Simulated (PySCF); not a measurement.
These are TPSSh-D3(BJ)/def2-TZVP // CAM-B3LYP-D3(BJ)/def2-SVP in PySCF 2.14.0 values and carry that method's errors. All species are isolated molecules in the gas phase. One relaxed conformer stands for a flexible species; it need not be the lowest. Excitations are Tamm–Dancoff values on a coarser integration grid. The basis has no diffuse functions, so Rydberg states are missing or too high.

Reference species (SMILES): `C[CH2][In]([CH2]C)[CH2]C` (neutral, multiplicity 1).

```json
{
  "T1 excitation (TDA)": "3.94 eV",
  "HOMO–LUMO gap": "4.65 eV"
}
```

Changed species: `C[CH2][In]([O]C)[O]C` (1 of 3 OCH3 replaced by C2H5; the reference has 3 of 3 OCH3 replaced by C2H5).

Question: Give the shifts of the T1 excitation (TDA) and HOMO–LUMO gap.

Answer: the T1 excitation (TDA) rises by 0.14 eV, to 4.08 eV; the HOMO–LUMO gap rises by 0.29 eV, to 4.94 eV.
